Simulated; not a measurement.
Reactions of C2H5FGeO, SMILES `OC(F)=[CH][GeH3]`.

Computed with an electronic-structure code on PBE0-D4/def2-TZVP structures; ΔE is electronic, products minus reactants. CBS: MP2 limit from def2 TZ/QZ plus the TZ coupled-cluster correction, frozen cores. Double bonds are as drawn, so ΔE can hold a change between cis and trans. For Br, Ge outer-core shells are correlated without core-valence functions, which leaves a few kJ/mol of doubt a bond. Scalar relativity is left out up to krypton. One conformer a species, not always the lowest.

(1) Order these by ΔE at CCSD(T)/CBS, lowest first. (Estimate.)
A. `O/C(F)=[CH]\[GeH3]` + `O[SiH2]F` → `F[SiH2][O][GeH3]` + `C=C(O)F`
B. `O/C(F)=[CH]\[GeH3]` + `CC=N` → `C/C=[N]\[GeH3]` + `C=C(O)F`
C. `O/C(F)=[CH]\[GeH3]` + HBr → `O/C(F)=C\Br` + GeH₄
D. `O/C(F)=[CH]\[GeH3]` + `F[SiH]1CO1` → `F[Si]1([GeH3])CO1` + `C=C(O)F`
E. `O/C(F)=[CH]\[GeH3]` + `[NH2][GeH3]` → `[GeH3][NH][GeH3]` + `C=C(O)F`

Largest T1 diagnostic: 0.013, for `F[Si]1([GeH3])CO1`.

Results:

(1) A (-40.1 kJ/mol), D (-21.0 kJ/mol), E (-11.3 kJ/mol), B (+5.0 kJ/mol), C (+55.7 kJ/mol).

Wall times of runs on species here: PBE0-D4/def2-TZVP vibrational analysis (10 runs), 3.5 s to 4.5 min each. They ran on 2 to 4 threads of various AMD EPYC and Arm Neoverse processors (where recorded). Some shared hosts; development build.
